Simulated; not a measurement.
Reaction (redistribution): `N[SiH2][SeH]` + `BOC[SiH3]` → `N[SiH]([SiH3])[SeH]` + `BOC`

Computed with an electronic-structure code on PBE0-D4/def2-TZVP structures; ΔE is electronic, products minus reactants. CCSD(T)/CBS is the MP2 limit (def2-TZVPP, def2-QZVPP) plus CCSD(T) − MP2 in def2-TZVPP, frozen cores. DFT in def2-TZVPP. For Se outer-core shells are correlated without core-valence functions, which leaves a few kJ/mol of doubt a bond. Scalar relativity is left out up to krypton. One conformer a species, not always the lowest.

```
              species  r2SCAN0 energy (Eh)
       `N[SiH2][SeH]`          -2748.80869
          `BOC[SiH3]`           -431.82584
`N[SiH]([SiH3])[SeH]`          -3039.47983
                `BOC`           -141.16129
```

**Question.** Work out ΔE.

**Answer.** ΔE = (-3039.47983) + (-141.16129) − (-2748.80869) − (-431.82584) = -0.00659 Eh = -0.18 eV. CCSD(T)/CBS gives -0.15 eV.

Largest T1 diagnostic among the species: 0.014.

The D4 term adds −0.04 eV with B3LYP and −0.02 eV with PBE0; it sums over pairs of atoms, weighted by their polarisabilities, and B3LYP, whose exchange is more repulsive, gets the larger term. Leaving LDA and LC-ωPBE aside and taking each functional with its dispersion term where it has one, the values, not all of them listed here, spread over 0.16 eV, from PBE-D4 to ωB97M-V.

B3LYP here is the variant with VWN-RPA as its local correlation; programs differ in this.

Wall-clock times of runs on species here (8 to 11 atoms): PBE-D4/def2-TZVPP single point (4 runs), 0.9 to 3.5 s each; wB97M-V/def2-TZVPP single point (4 runs), 3.2 to 14 s each; MP2/def2-QZVPP single point (4 runs), 5 to 30 s each; PBE0-D4/def2-TZVP vibrational analysis (4 runs), 28 s to 3.9 min each. They ran on 2 to 4 threads of Arm Neoverse V1 or Intel Xeon Platinum 8488C (where recorded). Some hosts were shared, and the program was a development build.
